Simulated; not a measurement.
Consider the substitution at a C–N bond: `NC([SiH3])=S` + CH₃OH → `COC([SiH3])=S` + NH₃.

Computed with an electronic-structure code on PBE0-D4/def2-TZVP structures; ΔE is electronic, products minus reactants. CCSD(T)/CBS adds triple-zeta CCSD(T) − MP2 to the extrapolated MP2 energy (def2 sets, frozen cores). This one scheme is used for every species. DFT in def2-TZVPP. One conformer a species, not always the lowest.

(1) Is it downhill or uphill in electronic energy at CCSD(T)/CBS, and by how much? (Best estimate.)

(2) What do these levels give: revPBE-D4, BLYP-D4, CAM-B3LYP-D4, PBE-QIDH, r2SCAN, BHLYP, MP2/def2-SVP, MP2/def2-TZVPP, SCS-MP2/def2-TZVPP, CCSD/def2-TZVPP, SCS-MP2/def2-QZVPP, HF/CBS(def2)? (An estimate is asked.)

(3) What do rigid-rotor, harmonic-oscillator terms from PBE0-D4/def2-TZVP frequencies (298.15 K, 1 bar) make of the CCSD(T)/CBS value? (An estimate is asked.)

Largest T1 diagnostic among the species: 0.018.

Results:

(1) The calculation gave: Uphill: ΔE = +38.5 kJ/mol.

(2) Computed: revPBE-D4 38.2, BLYP-D4 36.9, CAM-B3LYP-D4 43.7, PBE-QIDH 45.2, r2SCAN 40.7, BHLYP 50.8, MP2/def2-SVP 43.3, MP2/def2-TZVPP 38.1, SCS-MP2/def2-TZVPP 38.3, CCSD/def2-TZVPP 40.8, SCS-MP2/def2-QZVPP 39.8, HF/CBS(def2) 55.9 kJ/mol.

(3) The calculation gave: ΔZPE = -4.3 kJ/mol, ΔH = +36.6 kJ/mol, ΔS = -8 J/(mol·K), ΔG = +39.1 kJ/mol. Modes under 50 cm⁻¹ make the entropy rough.

The D4 term adds −4.1 kJ/mol with B3LYP and −2.5 kJ/mol with PBE0; it sums over pairs of atoms, weighted by their polarisabilities, and B3LYP, whose exchange is more repulsive, gets the larger term. From BLYP to BHLYP (50 % exact exchange), in def2-TZVPP and without D4, ΔE moves by +8.9 kJ/mol. In def2-TZVPP, CCSD(T) changes the Hartree–Fock value by −19.9 kJ/mol (the triples alone add −4.5 kJ/mol) and MP2 changes it by −18.0 kJ/mol.

B3LYP here is the variant with VWN-RPA as its local correlation; programs differ in this.

Wall-clock times of runs on species here (4 to 11 atoms): revPBE-D4/def2-TZVPP single point (4 runs), 0.56 to 3.1 s each; PBE0-D4/def2-TZVPP single point (4 runs), 0.46 to 4.2 s each; PBE0-D4/def2-TZVP relaxation (4 runs), 2.4 to 32 s each; PBE0-D4/def2-TZVP vibrational analysis (4 runs), 7.5 s to 2.5 min each. They ran on 2 to 4 threads of AMD EPYC 7R13 or Arm Neoverse V1 (where recorded). Some hosts were shared with other jobs. The program was a development build.
